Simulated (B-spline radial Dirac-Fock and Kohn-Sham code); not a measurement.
## Electron-impact ionisation of V⁺

System: the V⁺ ion, [Ar] 3d4.

Model: the relativistic binary-encounter-Bethe (RBEB) model with Dirac-Fock orbital kinetic energies; direct ionisation only. Program: a B-spline atomic structure program. For shells bound by less than 100 eV the term U + B of the denominator is divided by n when n is 3 or more, and by 2 for n = 1, 2 in singly charged ions. Excitation-autoionisation and multiple ionisation are left out; it is a semi-empirical estimate, least reliable for totals near the maximum.

Orbital inputs (open shells are filled statistically over j, and the NIST value is set on the highest orbital of the configuration average):

| subshell | N | B (eV) | source of B | U (eV) |
| --- | --- | --- | --- | --- |
| 1s | 2 | 5525.7 | Dirac-Fock −ε | 7054.4 |
| 2s | 2 | 659.9 | Dirac-Fock −ε | 1265.9 |
| 2p1/2 | 2 | 553.3 | Dirac-Fock −ε | 1227.9 |
| 2p3/2 | 4 | 546.1 | Dirac-Fock −ε | 1200.6 |
| 3s | 2 | 90.35 | Dirac-Fock −ε | 247.8 |
| 3p1/2 | 2 | 58.76 | Dirac-Fock −ε | 211.7 |
| 3p3/2 | 4 | 57.88 | Dirac-Fock −ε | 207.5 |
| 3d3/2 | 1.6 | 14.69 | NIST ionisation energy + computed splitting | 111.3 |
| 3d5/2 | 2.4 | 14.63 | NIST ionisation energy | 110.6 |

Inner-shell cross sections in barn (the model is not trusted for the total of d- and f-block atoms):

```
T (eV)    K     L1     L2      L3
  1000    –  19700  37300   78600
  2000    –  44700  64700  134000
  3000    –  49300  67600  139000
  5000    –  46600  61400  126000
 10000  458  35700  45500   92800
 15000  679  28600  36000   73400
 20000  758  24000  30100   61200
 30000  779  18500  23000   46700
 50000  709  13200  16300   33000
100000  558   8430  10400   21000
200000  433   5790   7080   14400
300000  384   4900   5980   12100
 1e+06  342   3940   4790    9730
```
